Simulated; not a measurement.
All-electron atom: Zr in [Kr] 4d2 5s2.

Method: Dirac Kohn-Sham, LDA (Slater exchange, Perdew-Wang correlation), spin-unpolarised, spherical densities, finite nucleus; open shells fill j = l - 1/2 first; Fermi nuclear charge, rms radius 4.2694 fm; computed with a radial shooting solver on a logarithmic mesh with Libxc functionals.

Energy parts (eV):
total: -97824.548
kinetic: 101060.844
electron-nucleus: -236193.071
Hartree: 40303.399
exchange-correlation: -2995.720

Orbitals (lengths in bohr, moments of r in powers of bohr):
orbital  occ.  eigenvalue (eV)     <r^2>   <1/r>  small-component weight
1s1/2       2        -17790.67  0.001857   41.21                2.12e-02
2s1/2       2        -2465.121   0.03118   9.329                4.30e-03
2p1/2       2        -2258.319   0.02363   9.310                4.31e-03
2p3/2       4        -2172.614   0.02502   8.908                4.18e-03
3s1/2       2        -403.3155    0.2420   3.156                1.12e-03
3p1/2       2        -326.2841    0.2422   3.054                1.06e-03
3p3/2       4        -312.6186    0.2533   2.956                1.03e-03
3d3/2       4        -176.2386    0.2460   2.755                9.16e-04
3d5/2       6        -173.7399    0.2498   2.730                9.06e-04
4s1/2       2         -54.4259     1.668   1.124                2.38e-04
4p1/2       2         -33.6625     2.089  0.9996                1.95e-04
4p3/2       4         -31.8586     2.190  0.9721                1.87e-04
5s1/2       2          -4.5752     15.64  0.3468                2.85e-05
4d3/2       2          -3.7774     6.535  0.6003                7.79e-05
4d5/2       0          -3.6481     6.709  0.5929                7.62e-05

The highest occupied level is 4d3/2 at -3.777 eV. Summed over all electrons, <r^2> = 65.30 bohr^2, which gives a Langevin (diamagnetic) susceptibility term of -51.7 x 10^-6 cm^3/mol. For comparison, the ionisation energy in NIST's Atomic Spectra Database is 6.634 eV (measured). In exact Kohn-Sham theory the highest level is minus the ionisation energy, but local and semilocal functionals leave it too shallow, through self-interaction and a potential that decays too fast; potentials with the right tail come closer. The density falls to 0.001 e/bohr^3 at r = 5.07 bohr. The electron density at the nucleus is 7.441e+04 e/bohr^3.

Beside tabulated values, note that spin-unpolarised runs miss the spin-polarisation part of the exchange energy of open shells.

Cost: the run behind this took 0.15 s of wall time on one thread (processor not recorded).
